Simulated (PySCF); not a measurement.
Isomers of C3H7FO3Si2, mass 165.992 u with the commonest isotopes. Level of theory: PBE0/pcSseg-1 in PySCF (dipole) on a GFN2-xTB geometry, gas phase. One conformer each, none proved a minimum here; rigid rotors.

Question: Order these by rotational constant B, largest first.
A. `[O:1]=[CH:2][O:3][C@@H:4]1[CH2:5][Si@@H:6]([F:7])[O:8][SiH2:9]1` with O1–C2–O3–C4 -2°, C2–O3–C4–C5 143°, O3–C4–C5–Si6 -160°, C4–C5–Si6–F7 -92°, C5–Si6–O8–Si9 1°, Si6–O8–Si9–C4 -18°
B. `[O:1]=[C:2]([OH:3])[C@@H:4]1[CH2:5][Si@H:6]([F:7])[O:8][SiH2:9]1` with O1–C2–O3–H 1°, O1–C2–C4–C5 -152°, C2–C4–C5–Si6 -150°, C4–C5–Si6–F7 133°, C5–Si6–O8–Si9 -4°, Si6–O8–Si9–C4 -11°
C. `[O:1]=[C:2]([OH:3])[C@@H:4]1[Si@@H:5]([OH:6])[CH2:7][Si@@H:8]1[F:9]` with O1–C2–O3–H -3°, O1–C2–C4–Si5 -140°, C4–Si5–O6–H -68°, C2–C4–Si5–O6 150°, C4–Si5–C7–Si8 -8°, Si5–C7–Si8–F9 123°, C2–C4–Si8–C7 104°

Answer: C (1084 MHz), A (788.0 MHz), B (761.5 MHz).

Question: Order these by out-of-plane moment Σ m c² = (Ia + Ib − Ic)/2, smallest first.
A. `[O:1]=[C:2]([OH:3])[C@@H:4]1[CH2:5][Si@H:6]([F:7])[O:8][SiH2:9]1` with O1–C2–O3–H 1°, O1–C2–C4–C5 -152°, C2–C4–C5–Si6 -150°, C4–C5–Si6–F7 133°, C5–Si6–O8–Si9 -4°, Si6–O8–Si9–C4 -11°
B. `[O:1]=[CH:2][O:3][C@@H:4]1[CH2:5][Si@@H:6]([F:7])[O:8][SiH2:9]1` with O1–C2–O3–C4 -2°, C2–O3–C4–C5 143°, O3–C4–C5–Si6 -160°, C4–C5–Si6–F7 -92°, C5–Si6–O8–Si9 1°, Si6–O8–Si9–C4 -18°
C. `[O:1]=[C:2]([OH:3])[C@@H:4]1[Si@@H:5]([OH:6])[CH2:7][Si@@H:8]1[F:9]` with O1–C2–O3–H -3°, O1–C2–C4–Si5 -140°, C4–Si5–O6–H -68°, C2–C4–Si5–O6 150°, C4–Si5–C7–Si8 -8°, Si5–C7–Si8–F9 123°, C2–C4–Si8–C7 104°

Answer: B (32.35 u·Å²), A (57.02 u·Å²), C (75.61 u·Å²).

Question: Order these by dipole moment, smallest first.
A. `[O:1]=[CH:2][O:3][C@@H:4]1[CH2:5][Si@@H:6]([F:7])[O:8][SiH2:9]1` with O1–C2–O3–C4 -2°, C2–O3–C4–C5 143°, O3–C4–C5–Si6 -160°, C4–C5–Si6–F7 -92°, C5–Si6–O8–Si9 1°, Si6–O8–Si9–C4 -18°
B. `[O:1]=[C:2]([OH:3])[C@@H:4]1[Si@@H:5]([OH:6])[CH2:7][Si@@H:8]1[F:9]` with O1–C2–O3–H -3°, O1–C2–C4–Si5 -140°, C4–Si5–O6–H -68°, C2–C4–Si5–O6 150°, C4–Si5–C7–Si8 -8°, Si5–C7–Si8–F9 123°, C2–C4–Si8–C7 104°
C. `[O:1]=[C:2]([OH:3])[C@@H:4]1[CH2:5][Si@H:6]([F:7])[O:8][SiH2:9]1` with O1–C2–O3–H 1°, O1–C2–C4–C5 -152°, C2–C4–C5–Si6 -150°, C4–C5–Si6–F7 133°, C5–Si6–O8–Si9 -4°, Si6–O8–Si9–C4 -11°

Answer: C (1.13 D), B (2.80 D), A (3.66 D).

| SMILES | point group | Ia (u·Å²) | Ib (u·Å²) | Ic (u·Å²) | κ | μa (D) | μb (D) | μc (D) |
| --- | --- | --- | --- | --- | --- | --- | --- | --- |
| O=C(O)[C@@H]1[Si@@H](O)C[Si@@H]1F | C1 | 337.66 | 466.05 | 652.49 | -0.14 | 2.73 | 0.38 | 0.47 |
| O=C(O)[C@@H]1C[Si@H](F)O[SiH2]1 | C1 | 222.57 | 663.67 | 772.20 | -0.87 | 0.40 | 0.89 | 0.57 |
| O=CO[C@@H]1C[Si@@H](F)O[SiH2]1 | C1 | 183.52 | 641.34 | 760.16 | -0.88 | 2.26 | 2.67 | 1.06 |

Run times: 3 timed runs behind this (PBE0/pcSseg-1 NMR shielding; inputs of 16 atoms) took 40 to 41 s of wall time each, on one thread of Arm Neoverse V1. The hosts were shared with other jobs, which can slow a run.
